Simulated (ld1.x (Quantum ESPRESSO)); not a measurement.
# BP86 PAW dataset for polonium (Po), scalar-relativistic all-electron reference.

```
Element                 : Po (Z = 84)
Generator               : ld1.x (Quantum ESPRESSO) 7.5
Type                    : PAW
Functional              : BP86
Relativity              : scalar-relativistic
Frozen core             : [Xe] 4f14 5d10
Valence charge          : 6
Reference configuration : 6s2 6p3.5 (charge +0.5)
Partial waves           : 6s (bound): rcut 1.50, rcutus 2.00 bohr; 6s channel at 0.25 Ry: rcut 1.50, rcutus 2.00 bohr; 6p (bound): rcut 2.10, rcutus 2.55 bohr; 6p channel at 0.4 Ry: rcut 2.10, rcutus 2.55 bohr
Local potential         : all-electron potential smoothed inside 2.05 bohr (lloc = -2)
Core correction         : Bessel-smoothed model core inside 2.05 bohr
Augmentation charge     : BESSEL, radius 1.25 bohr
```

All-electron outer shells of the reference configuration (BP86, scalar-relativistic, ld1.x):

```tsv
shell	level (eV)	outermost node (bohr)	outermost maximum (bohr)
6s	-20.97	0.96	1.79
6p	-9.32	1.10	2.27
6d	-1.06	1.49	4.74
5f	-0.21	0.57	31.32
```

Q: Is a potential produced?

A: No. ld1.x (Quantum ESPRESSO) 7.5 stopped with "new_paw_hamiltonian: negative rho": the spherical valence density built from the smooth waves and the augmentation charge turned negative at some radius.

Time and hardware: the run behind this lasted 0.15 s of wall time on one thread (processor not recorded).
